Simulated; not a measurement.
RuCp(ring): PBE0-D4/def2-TZVP single points on relaxed structures, gas phase. Core potentials for Ru, no spin–orbit coupling. A negative affinity means that the extra electron isn't bound at that geometry and level; within about 0.2 eV of zero the sign isn't settled. Binding counts from free atoms in the multiplicity of their measured ground term, without zero-point energy. Singlets are spin-restricted. Sets without diffuse functions give affinities that are too small. Names give formal oxidation states. The structures are stationary points that may keep the symmetry of their start. Remarks come from the PBE and PBE0 runs and from stability tests at other levels; not every state was tested. A HOMO above zero means that the electron is unbound at that level and held by the basis, or that self-interaction error raises the level; the energy of removing that electron tells which. HOMO above LUMO (over both spins in singlets and doublets, within one spin in higher multiplets; at PBE or PBE0), or a gap under 0.15 eV within one spin, warns that the state may not be the lowest or that an electron is smeared out.

```tsv
species	atoms	state	geometry	HOMO (eV)	LUMO (eV)	gap (eV)	vertical IE (eV)	vertical EA (eV)	binding per atom (eV)	lowest of the spins relaxed	point group (within 0.1 Å)	remarks
RuCp2 (C10H10Ru)	21	singlet	PBE-D4/def2-SVP	-5.97	0.42	6.40	7.31	-1.68	5.03	singlet, of singlet/triplet	D5	HOMO above zero (-1 doublet), gap within one spin near zero at PBE or PBE0 (-1 doublet)
RuCp(C5H4SiH3) (C10H12RuSi)	24	singlet	r2SCAN-D4/def2-SVP	-6.18	0.17	6.34	7.39	-1.35	4.78	singlet, of singlet/triplet	–	HOMO above zero (-1 doublet), gap within one spin near zero at PBE or PBE0 (-1 doublet)
RuCp(cyclohexadienyl) (C11H12Ru)	24	singlet	PBE-D4/def2-SVP	-5.59	0.29	5.88	7.02	-1.51	4.91	–	–	no other spin run, HOMO above zero (-1 doublet), gap within one spin near zero at PBE or PBE0 (-1 doublet)
```

The gap (eV) runs from 5.88 (RuCp(cyclohexadienyl)) to 6.40 (RuCp2). The vertical IE (eV) runs from 7.02 (RuCp(cyclohexadienyl)) to 7.39 (RuCp(C5H4SiH3)). The vertical EA (eV) runs from -1.68 (RuCp2) to -1.35 (RuCp(C5H4SiH3)).

Wall-clock times, where recorded: PBE0-D4/def2-TZVP single point (11 runs, 21 to 24 atoms), 6.5 s to 9 min each on 2 to 4 threads, plus one NVIDIA H100 GPU for 7 of the runs; PBE-D4/def2-SVP relaxation (2 runs, 21 to 24 atoms), 12 to 32 s each on 2 to 4 threads, plus one NVIDIA H100 GPU for one of the runs; r2SCAN-D4/def2-SVP relaxation (24 atoms), 53 s on one NVIDIA H100 GPU, with 2 threads. They ran on 2 to 4 threads of AMD EPYC 7R13 or Intel Xeon Platinum 8488C, plus one NVIDIA H100 GPU for 9 of the runs. Each time covers all that its run computed. The hosts and some GPUs were shared, and the program was a development build.
